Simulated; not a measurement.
Shift of the 1s eigenvalue on ionisation to the NIST ground configuration of the next ion, ion minus parent (eV) across the periodic table, neutral atoms in their NIST ground configurations, period by period with the f blocks last; some elements are not shown. All-electron calculation, scalar-relativistic Kohn-Sham, BLYP, spin-polarised, spherical densities, finite nucleus; open shells are filled with parallel spins first (spin-orbit coupling, left out, can overturn this in heavy ions); Fermi nuclear charge, rms radius of each element as measured or else 0.836 A^(1/3) + 0.57 fm. Program: a radial shooting solver on a logarithmic mesh with Libxc functionals.

Li -8.76  Be -11.56  B -13.18  C -15.45  N -17.58  O -18.52  F -20.79  Ne -22.93
Mg -9.21  Al -8.58  Si -9.89  P -11.12  S -11.78  Cl -13.03  Ar -14.24
K -6.34  Ca -7.06  Sc -7.19  Ti -7.46  V -2.94  Cr -7.34  Mn -8.32  Fe -8.58  Co -3.68  Ni -3.65  Cu -8.79  Zn -9.75  Ga -8.45  Ge -9.29  As -10.11  Se -10.47  Br -11.29  Kr -12.08
Rb -5.93  Sr -6.46  Zr -6.79  Nb -6.66  Mo -7.00  Tc -7.60  Ru -7.54  Rh -7.81  Pd -11.28  Ag -8.30  Cd -8.87  In -7.60  Sn -8.19  Sb -8.78  Te -9.03  I -9.62  Xe -10.18
Cs -5.36  Ba -5.77  Lu -8.88  Hf -9.42  Ta -7.29  W -7.56  Re -7.82  Os -8.05  Ir -8.32  Pt -8.33  Au -8.57  Hg -9.10  Tl -7.39  Pb -7.87  Bi -8.35  Po -8.54  At -9.02  Rn -9.48
Fr -5.41  Ra -5.76  Lr -5.47  Rf -8.52  Db -8.97  Sg -9.41  Bh -9.82  Hs -9.86
La -3.85  Ce -3.95  Pr -5.90  Nd -6.01  Pm -6.10  Sm -6.18  Eu -6.26  Gd -6.40  Tb -6.35  Dy -6.44  Ho -6.53  Er -6.62  Tm -6.70  Yb -6.78
Ac -7.18  Th -7.61  Pa -7.33  U -7.47  Np -6.22  Pu -6.22  Am -6.34  Cm -7.92  Bk -6.51  Cf -6.62  Es -6.73  Fm -6.84  Md -6.95  No -7.05

Cost: 208 timed runs behind this took 0.13 to 0.91 s of wall time each (median 0.37 s), on one thread (processor not recorded).
